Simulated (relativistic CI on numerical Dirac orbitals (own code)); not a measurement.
One change at a time: Cn2+

Base calculation: Dirac-Coulomb-Breit CI, orbitals from a KLI potential per configuration, model QED (radiative potential, 1s self-energy scaled to tabulated hydrogen-like ionisation energies up to Z = 110 and extrapolated), valence Slater integrals scaled by 0.85, P86 correlation energy added to each configuration.

Configuration list (outside the closed core [Rn] 5f14): 6d9 7s, 6d10, 6d8 7s2, 6d9 7p, 6d7 7s2 7p, 6d9 7d, 6d8 7s 7p, 6d8 7s 6f, 6d9 8s, 6d8 7s 8s, 6d7 7s2 6f, 6d9 8p, 6d8 7s 7d. Double excitations out of closed p, d and f shells are left out; levels of such configurations are missing from the list, as are those of other unlisted configurations, and high levels can miss mixing partners.

Variants: (1) Slater integrals left unscaled; (2) valence Slater integrals scaled by 0.75; (3) Breit term removed; (4) configuration mixing switched off. Shifts of the energy above 6d9 7s 3D_3, in cm⁻¹, for the lowest level and the first level of each name with at least 55 % of one term (blank where a level changes its place among those of its configuration and J or its character, or is not in the variant):

```
          Level     Base     Δ(1)     Δ(2)    Δ(3)     Δ(4)
    6d9 7s 3D_3      0.0      0.0      0.0     0.0      0.0
      6d10 1S_0   3313.7   -364.5   +240.6  +376.7  +5082.5
   6d8 7s2 3F_4   3387.2   -496.4   +317.5  -495.7     -8.2
    6d9 7s 3D_1  24184.1   +149.1    -99.6  +530.6   +144.0
   6d8 7s2 3F_3  26008.0   -595.9   +398.0   +55.5    -38.0
   6d8 7s2 3P_0  27160.4  +2891.3  -2063.2  -253.0  -3503.6
   6d8 7s2 3P_1  36655.6  +1275.4   -850.6   +46.2    -15.0
   6d8 7s2 1G_4  38558.0  +1726.9  -1136.9   +45.4   -110.9
   6d8 7s2 1S_0  77367.7  +5084.3  -3255.2  +527.2  -1689.2
6d8 7s 7p 5G°_6  96020.8  -2088.2  +1363.9  -215.8   +159.5
```

For a near-neutral ion this model can misplace configurations by up to about 10,000 cm⁻¹ (more where the count of f electrons changes) and terms by 10 to 25 % of their spread. Rates follow the energies as ν³ (E1, M1) or ν⁵ (E2), so they and the lifetimes can be off by large factors. The fine structure of a lone outer electron comes out too small, for d and f at times inverted, and misplaced configurations move strength between like terms.

Ionisation energy from the two ground configurations alone: base 34.52 eV; Slater integrals left unscaled 34.34 eV; valence Slater integrals scaled by 0.75 34.64 eV; Breit term removed 34.42 eV.

LS names give the leading component of a level, which can be under half, so a name can repeat, a term be missing and a line seem to break the LS rules.

Cost: 5 timed runs behind this needed 5.2 to 5.5 s of wall time each (median 5.5 s), on one thread of Intel Xeon Platinum 8259CL (Skylake/Cascade Lake). The hosts were shared with other jobs.
